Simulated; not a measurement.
Reaction (redistribution): `[NH2][Al]([OH])[Br]` + `CC(F)(F)[SeH]` → `[NH2][Al]([F])[Br]` + `CC(O)(F)[SeH]`

Isolated molecules relaxed with PBE0-D4/def2-TZVP; ΔE leaves out vibrations. CBS: MP2 limit from def2 TZ/QZ plus the TZ coupled-cluster correction, frozen cores. DFT in def2-TZVPP. B3LYP here is the variant with VWN-RPA as its local correlation; programs differ in this. For Br, Se outer-core shells are correlated without core-valence functions, which leaves a few kJ/mol of doubt a bond. Scalar relativity is left out up to krypton. Each species was taken in one conformer, which may not be the lowest.

(1) Is it downhill or uphill in electronic energy at CCSD(T)/CBS, and by how much? (Estimate.)

(2) What do these levels give: PBE-D4, B3LYP-D4, ωB97X-V, ωB97M-V, MP2/def2-TZVPP, HF/def2-QZVPP? (Estimate.)

Largest T1 diagnostic among the species: 0.011.

Results:

(1) The program gave: Downhill: ΔE = -63.8 kJ/mol.

(2) The calculation gave: PBE-D4 -60.5, B3LYP-D4 -59.8, ωB97X-V -58.7, ωB97M-V -58.7, MP2/def2-TZVPP -65.2, HF/def2-QZVPP -57.7 kJ/mol.

In def2-TZVPP, CCSD(T) changes the Hartree–Fock value by −5.2 kJ/mol (the triples alone add −0.7 kJ/mol) and MP2 changes it by −8.4 kJ/mol.

Wall times of runs on species here (6 to 10 atoms): PBE-D4/def2-TZVPP single point (4 runs), 1.5 to 2.5 s each; PBE0-D4/def2-TZVP vibrational analysis (3 runs), 83 s to 1.7 min each. They ran on 2 to 4 threads of Arm Neoverse V2 or Intel Xeon Platinum 8581C (where recorded). Some hosts were shared with other jobs. The program was a development build.
